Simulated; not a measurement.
All-electron atom: Ra in [Rn] 7s2. Method: scalar-relativistic Kohn-Sham, BLYP, spin-polarised, spherical densities, finite nucleus; Fermi nuclear charge, rms radius 5.7211 fm; computed with a radial shooting solver on a logarithmic mesh with Libxc functionals.

Normalised radial functions P(r) = r R(r), r in bohr:

```
   r/bohr * 5d, o 6s, + 7s (the largest magnitude, 1.15, reaches the edge; | marks zero, & curves that meet)
 0.003386                             *+o
 0.003973                             *+ o
 0.004662                             *+ o
 0.005515                             *+ o
 0.006472                             *+ o
 0.007595                             *+ o
 0.008913                             *+o
  0.01054                             *+o
  0.01237                             &o
  0.01452                             &o
  0.01704                             &*
  0.02016                            o+*
  0.02365                           o+| *
  0.02776                          o +| *
  0.03257                         o  +|  *
  0.03853                         o  +|   *
  0.04522                         o  +|    *
  0.05307                          o +|      *
  0.06227                            o+       *
  0.07367                             +o        *
  0.08645                             |+ o      *
   0.1014                             | +  o    *
    0.119                             | +   o *
   0.1408                             |+  o*
   0.1653                             &o
   0.1939                        * o +|
   0.2276                  *    o   + |
   0.2692               *     o    +  |
   0.3159               *       o   + |
   0.3708                  *        o +
   0.4351                          *  | +  o
   0.5147                             |  +   *  o
    0.604                             |   +       o   *
   0.7088                             |  +     o             *
   0.8318                             + o                        *
   0.9839                     o    +  |                         *
    1.155             o          +    |                      *
    1.355        o              +     |                *
     1.59       o                +    |          *
    1.881          o                 +|      *
    2.207               o             |  &
     2.59                    o        | *    +
     3.04                        o    |*        +
    3.596                           o *           +
     4.22                            o*           +
    4.952                             &          +
    5.811                             &        +
    6.874                             &      +
    8.067                             &   +
    9.467                             & +
    11.11                             &+
    13.14                             &
    15.42                             &
```

5d: eigenvalue -68.885 eV, 2 radial nodes at r = 0.166, 0.461 bohr, <r> = 0.996 bohr, 90 % of the charge inside 1.46 bohr. 6s: eigenvalue -34.694 eV, 5 radial nodes at r = 0.0166, 0.0678, 0.174, 0.387, 0.857 bohr, <r> = 1.67 bohr, 90 % of the charge inside 2.39 bohr. 7s: eigenvalue -3.134 eV, 6 radial nodes at r = 0.0166, 0.0678, 0.174, 0.385, 0.836, 2.00 bohr, <r> = 4.74 bohr, 90 % of the charge inside 6.96 bohr.

Run time: the calculation behind this took 5.4 s (wall time) on one thread (processor not recorded).
